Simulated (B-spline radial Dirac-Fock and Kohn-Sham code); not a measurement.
# How the binding energies of U²⁵⁺ add up

System: U²⁵⁺ in the configuration 1s2 2s2 2p6 3s2 3p6 3d10 4s2 4p6 4d10 4f14 5s2 5p5; nuclear rms radius 5.8571 fm (A = 238).

Input file task.json (cfg lists n, l and occupation; rrms is the nuclear radius in fm):

```json
{"items": [{
  "Z": 92,
  "q": 25,
  "cfg": [[1, 0, 2], [2, 0, 2], [2, 1, 6], [3, 0, 2], [3, 1, 6], [3, 2, 10], [4, 0, 2], [4, 1, 6], [4, 2, 10], [4, 3, 14], [5, 0, 2], [5, 1, 5]],
  "A": 238,
  "rrms": 5.8571,
  "do": ["binding"]
}]}
```

Command: `python xray_run.py task.json out`

Model: Dirac-Fock energy differences between relaxed states, corrected for Breit and QED terms. Program: a radial B-spline solver. Correlation energy is missing from these numbers. Energies are counted from the vacuum level. Not every subshell is listed.

All terms are in eV, carry their sign (relaxation lowers the binding energy) and add up to the binding energy; ⟨r⟩ is the mean radius of the orbital in the initial state.

```csv
subshell,−ε (Koopmans),relaxation,Gaunt,retardation,self-energy,vacuum polarisation,binding energy,⟨r⟩ (bohr)
1s,117079.3,-90.99,-531.59,51.42,-341.26,85.14,116252.0,0.014
2s,22571.0,-49.57,-64.74,5.04,-55.77,13.40,22419.3,0.057
2p1/2,21762.3,-55.27,-108.95,10.40,-4.86,1.56,21605.1,0.046
2p3/2,17929.5,-49.32,-69.16,16.42,-5.10,-0.40,17821.9,0.056
3s,6243.3,-23.48,-13.05,1.04,-13.13,3.14,6197.8,0.147
3p1/2,5876.8,-24.99,-21.87,1.75,-1.48,0.40,5830.6,0.138
3p3/2,4982.8,-21.84,-13.49,3.37,-1.36,-0.12,4949.4,0.156
3d3/2,4405.5,-25.35,-9.96,1.00,0.84,-0.14,4371.9,0.135
3d5/2,4225.3,-24.31,-7.07,1.09,0.38,-0.13,4195.3,0.140
4s,2081.2,-6.36,-3.26,0.28,-3.52,0.85,2069.2,0.318
4p1/2,1914.2,-6.51,-5.40,0.44,-0.33,0.10,1902.5,0.317
4d3/2,1408.2,-5.51,-1.91,0.19,0.25,-0.04,1401.2,0.347
4d5/2,1363.7,-5.11,-1.21,0.21,0.14,-0.04,1357.7,0.357
4f5/2,1014.3,-5.87,-0.24,-0.04,0.22,-0.03,1008.3,0.343
4f7/2,1002.6,-5.65,0.08,-0.03,0.18,-0.03,997.2,0.348
5s,891.4,-0.71,-0.98,0.09,-1.01,0.24,889.1,0.633
5p,773.6,-0.60,-1.10,0.21,-0.08,0.00,772.0,0.704
```

For the deepest level, K (1s), the Breit terms make up -0.413 % of the binding energy, QED -0.220 % and orbital relaxation -0.078 %.

Going to the tabulated ground configuration of the next ion removes an electron from O2,3 (5p), computed at 772.0 eV. NIST lists 770 ± 40 eV as the ionisation energy of this species (theoretical), -2.00 eV from the computed value, within the stated uncertainty.
